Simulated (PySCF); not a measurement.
Choosing a molecule for a target property.

All species are isolated and taken at one optimised geometry, non-relativistic unless stated; the electronic structure was computed with PySCF and density fitting.

Dipoles, sizes and rotational constants follow the conformer. The torsions of the flexible species, by atom-mapped SMILES:
- `[CH3:1][O:2]/[CH:3]=[N:4]/[CH:5]1[CH:6]=[CH:7]1`: C1–O2–C3–N4 0°, C3–N4–C5–C6 -27°
- `[CH3:1][CH2:2][c:3]1[cH:4][cH:5][n:6][o:7]1`: C1–C2–C3–C4 -94°
- `[O:1]=[P@@H:2]1[CH2:3][C@H:4]1[C:5]([F:6])([F:7])[F:8]`: C3–C4–C5–F6 -70°
- `[NH2:1][CH2:2][C@H:3]1[CH:4]=[N:5]1`: N1–C2–C3–C4 -136°, H–N1–C2–C3 61°, H–N1–C2–C3 -57°
- `[F:1][C:2]([F:3])([F:4])[CH2:5][SiH2:6][PH2:7]`: F1–C2–C5–Si6 -61°, C2–C5–Si6–P7 -177°, H–P7–Si6–C5 -87°, H–P7–Si6–C5 180°
- `[CH3:1][N:2]([CH3:3])[c:4]1[cH:5][n:6][n:7][s:8]1`: C1–N2–C4–C5 -17°

Problem. Wanted: HOMO–LUMO gap between 7.5 eV and 8 eV (PBE0/def2-SVPD) and electronic spatial extent ⟨r²⟩ about the centre of nuclear charge above 1200 bohr² (PBE0/def2-SVPD), at GFN2-xTB geometries. Which candidate meets both?
A. `C(F)(F)([C@H]1[P@@H](C1)=O)F`
B. `[SiH3]c1ccpcc1`
C. `CCc1ccno1`
D. `FC(F)(F)C[SiH2]P`
E. `NC[C@H]1C=N1`
F. `Cc1cpccc1C#N`
G. `CO/C=N/C1C=C1`

Solution. D. Computed values:
```csv
species,HOMO–LUMO gap,electronic spatial extent ⟨r²⟩ about the centre of nuclear charge
Cc1cpccc1C#N,5.08 eV,1364 bohr²
[SiH3]c1ccpcc1,5.48 eV,1238 bohr²
NC[C@H]1C=N1,6.04 eV,425 bohr²
CO/C=N/C1C=C1,6.65 eV,894 bohr²
CCc1ccno1,7.07 eV,746 bohr²
FC(F)(F)C[SiH2]P,7.86 eV,1493 bohr²
C(F)(F)([C@H]1[P@@H](C1)=O)F,8.11 eV,1115 bohr²
```

Problem. Wanted: lowest triplet excitation (Tamm–Dancoff) above 5 eV (TDA PBE0/def2-SVPD) and dipole moment above 3.7 D (PBE0/def2-SVPD), at GFN2-xTB geometries. Which candidate meets both?
A. `Cc1cpccc1C#N`
B. `CO/C=N/C1C=C1`
C. `CC(C)C#N`
D. `CN(C)c1cnns1`
E. `O=[P@@H]1C[C@H]1C(F)(F)F`
F. `CCc1ccno1`
G. `p1ccc([SiH3])cc1`

Solution. C. Computed values:
| species | lowest triplet excitation (Tamm–Dancoff) | dipole moment |
| --- | --- | --- |
| Cc1cpccc1C#N | 2.90 eV | 2.76 D |
| p1ccc([SiH3])cc1 | 3.15 eV | 1.04 D |
| CN(C)c1cnns1 | 3.34 eV | 6.10 D |
| CCc1ccno1 | 4.24 eV | 3.31 D |
| CO/C=N/C1C=C1 | 4.34 eV | 0.86 D |
| O=[P@@H]1C[C@H]1C(F)(F)F | 5.87 eV | 2.35 D |
| CC(C)C#N | 6.48 eV | 4.12 D |

Problem. Wanted: static isotropic polarisability between 68 au and 100 au (PBE0/def2-SVPD) and lowest singlet excitation above 6 eV (TDDFT PBE0/def2-SVPD), at GFN2-xTB geometries. Which candidate meets both?
A. `FC1([SiH3])CCC1`
B. `CO/C=N/C1C=C1`
C. `CN(C)C1=CN=NS1`
D. `CCc1ccno1`
E. `c1pcc(c(C#N)c1)C`
F. `CC(C)C#N`
G. `O=[P@@H]1C[C@H]1C(F)(F)F`

Solution. A. Computed values:
```csv
species,static isotropic polarisability,lowest singlet excitation
CC(C)C#N,51.8 au,7.87 eV
O=[P@@H]1C[C@H]1C(F)(F)F,61.4 au,6.51 eV
CCc1ccno1,66.5 au,6.39 eV
CO/C=N/C1C=C1,69.4 au,5.18 eV
FC1([SiH3])CCC1,72.9 au,7.09 eV
CN(C)C1=CN=NS1,89.0 au,4.37 eV
c1pcc(c(C#N)c1)C,110.9 au,4.58 eV
```

Problem. Wanted: smallest rotational constant between 1.2 GHz and 2 GHz (GFN2-xTB) and HOMO energy below -7 eV (PBE0/def2-SVPD), at GFN2-xTB geometries. Which candidate meets both?
A. `FC(F)(F)C[SiH2]P`
B. `CC1=C(C#N)C=CP=C1`
C. `CCc1ccno1`
D. `[SiH3]c1ccpcc1`
E. `CN(C)C#N`
F. `CO/C=N/C1C=C1`
G. `O=[P@@H]1C[C@H]1C(F)(F)F`

Solution. C. Computed values:
```csv
species,smallest rotational constant,HOMO energy
FC(F)(F)C[SiH2]P,0.723 GHz,-7.84 eV
CC1=C(C#N)C=CP=C1,0.790 GHz,-7.55 eV
[SiH3]c1ccpcc1,0.900 GHz,-7.22 eV
O=[P@@H]1C[C@H]1C(F)(F)F,1.014 GHz,-8.07 eV
CO/C=N/C1C=C1,1.341 GHz,-6.88 eV
CCc1ccno1,1.717 GHz,-7.40 eV
CN(C)C#N,3.038 GHz,-7.04 eV
```

Timing: 11 timed runs behind this (TDDFT PBE0/def2-SVPD; inputs of 11 to 15 atoms) took 8.1 to 52 s of wall time each (median 25 s), on one thread of various Arm Neoverse and Intel Xeon processors (where recorded). Some hosts were shared with other jobs.
